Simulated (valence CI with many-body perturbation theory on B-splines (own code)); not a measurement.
# Fm XCVI: one-electron terms

Calculated by configuration interaction combined with many-body perturbation theory (CI+MBPT): three valence electrons over a frozen Dirac-Fock core [He], radial functions for each j: 11 s, 11 p, 10 d, 8 f, 5 g, 2 h, with the one-electron correlation potential Σ1 (screened to all orders), the two-electron term Σ2, the three-electron term Σ3, Breit, model QED; selected single and double excitations, second order for the rest, scaled by the run's own slope (own B-spline code, finite nucleus).

The last digits are not significant, and no measured levels were compared; by estimate large intervals hold to a few tenths of a per cent, small ones and those within an open d or f shell to about a per cent.

These are the spectroscopic orbitals of the CI (the correlating ones are not listed), shaped by the core and the other valence electrons. h is the expectation value of the core's Dirac-Fock operator, without the valence repulsion; Σ1 is computed up to l = 3 at one energy for each symmetry, that of its lowest orbital but kept below the first core excitation, so for empty shells it is not the orbital's own correlation shift; Breit and QED include the response of the core.

| Orbital | h (hartree) | Σ1 (cm⁻¹) | Breit (cm⁻¹) | QED (cm⁻¹) | ⟨r⟩ (bohr) |
| --- | --- | --- | --- | --- | --- |
| 2s1/2 | -1491.8 | -2139 | 379713 | 535847 | 0.04800 |
| 3s1/2 | -632.25 | -581 | 102323 | 152577 | 0.1157 |
| 4s1/2 | -343.73 | -231 | 39323 | 61446 | 0.2150 |
| 5s1/2 | -214.9 | -114 | 19307 | 30456 | 0.3454 |
| 6s1/2 | -146.76 | -64.5 | 10856 | 17211 | 0.5071 |
| 7s1/2 | -106.48 | -39.8 | 6696 | 10648 | 0.7000 |
| 2p1/2 | -1479.9 | -7628 | 783020 | 90709 | 0.03812 |
| 3p1/2 | -629.13 | -1867 | 198265 | 19498 | 0.1063 |
| 4p1/2 | -342.5 | -727 | 73897 | 7486 | 0.2059 |
| 5p1/2 | -214.3 | -355 | 35992 | 3647 | 0.3367 |
| 6p1/2 | -146.42 | -199 | 20156 | 2044 | 0.4989 |
| 7p1/2 | -106.27 | -123 | 12405 | 1259 | 0.6921 |
| 2p3/2 | -1244 | -2518 | 174697 | 96496 | 0.04866 |
| 3p3/2 | -558.73 | -639 | 52033 | 25848 | 0.1217 |
| 4p3/2 | -313.27 | -255 | 30830 | 10502 | 0.2265 |
| 5p3/2 | -199.56 | -127 | 15593 | 5265 | 0.3626 |
| 6p3/2 | -138 | -72.2 | 8940 | 3005 | 0.5301 |
| 7p3/2 | -101.02 | -44.9 | 5594 | 1876 | 0.7284 |
| 3d3/2 | -557.87 | -274 | 6307 | 1311 | 0.1016 |
| 4d3/2 | -312.91 | -124 | 3532 | 1114 | 0.2066 |
| 5d3/2 | -199.37 | -65.1 | 1609 | 681 | 0.3430 |
| 6d3/2 | -137.89 | -38.1 | 974 | 425 | 0.5107 |
| 7d3/2 | -100.95 | -24.1 | 629 | 279 | 0.7094 |
| 3d5/2 | -541.23 | -193 | 1848 | 7814 | 0.1063 |
| 4d5/2 | -305.81 | -85.8 | 1050 | 3777 | 0.2125 |
| 5d5/2 | -195.73 | -44.9 | 497 | 2031 | 0.3501 |
| 6d5/2 | -135.79 | -26.2 | 303 | 1203 | 0.5191 |
| 7d5/2 | -99.632 | -16.6 | 196 | 767 | 0.7191 |
| 4f5/2 | -305.76 | -18.9 | 36.1 | -798 | 0.1817 |
| 5f5/2 | -195.71 | -11.0 | 30.2 | -369 | 0.3194 |
| 6f5/2 | -135.77 | -6.8 | 16.5 | -200 | 0.4885 |
| 7f5/2 | -99.624 | -4.4 | 11.6 | -121 | 0.6887 |
| 4f7/2 | -302.44 | -16.4 | 11.1 | 824 | 0.1848 |
| 5f7/2 | -194 | -9.4 | 9.3 | 461 | 0.3231 |
| 6f7/2 | -134.78 | -5.7 | 4.8 | 279 | 0.4927 |
| 7f7/2 | -98.998 | -3.7 | 3.4 | 181 | 0.6935 |
| 5g7/2 | -193.99 |  | 0.1 | -276 | 0.2815 |
| 6g7/2 | -134.78 |  | 0.2 | -159 | 0.4512 |
| 7g7/2 | -98.997 |  | 0.1 | -100 | 0.6521 |
| 5g9/2 | -192.99 |  | 0.0 | 220 | 0.2839 |
| 6g9/2 | -134.19 |  | 0.0 | 130 | 0.4538 |
| 7g9/2 | -98.629 |  | 0.0 | 82.4 | 0.6551 |
| 6h9/2 | -134.19 |  |  |  | 0.4017 |
| 6h11/2 | -133.81 |  |  |  | 0.4037 |

Among the shells of the start configuration 2s2 2p1, Σ1 is largest in size for 2p1/2, where it is 0.0023 % of h.

Lowest root of each symmetry, sizes in configuration state functions:

| J | Parity | Roots | Reference | Variational | Second order | Change by selected CI (cm⁻¹) | Change by second order (cm⁻¹) |
| --- | --- | --- | --- | --- | --- | --- | --- |
| 1/2 | even | 27 | 82 | 15063 | 7459 | -31848 | 0 |
| 3/2 | even | 32 | 120 | 25247 | 22388 | -17290 | 0 |
| 5/2 | even | 26 | 121 | 27750 | 34529 | -19060 | -1 |
| 7/2 | even | 13 | 89 | 21805 | 29502 | -7986 | -6 |
| 9/2 | even | 6 | 60 | 13215 | 20590 | -11452 | -3 |
| 11/2 | even | 1 | 26 | 3495 | 6629 | -8415 | 0 |
| 13/2 | even | 1 | 10 | 4185 | 5589 | -11091 | -1 |
| 1/2 | odd | 26 | 80 | 14813 | 7683 | -28364 | 0 |
| 3/2 | odd | 34 | 122 | 25170 | 22524 | -20523 | 0 |
| 5/2 | odd | 24 | 116 | 26477 | 32229 | -19477 | -1 |
| 7/2 | odd | 15 | 92 | 22710 | 32712 | -13941 | -3 |
| 9/2 | odd | 5 | 55 | 11282 | 17699 | -7844 | -5 |
| 11/2 | odd | 2 | 29 | 5549 | 11446 | -11134 | -2 |

The calculation behind this took 73 s (wall time) on one thread of Arm Neoverse V2. The host was shared with other jobs.
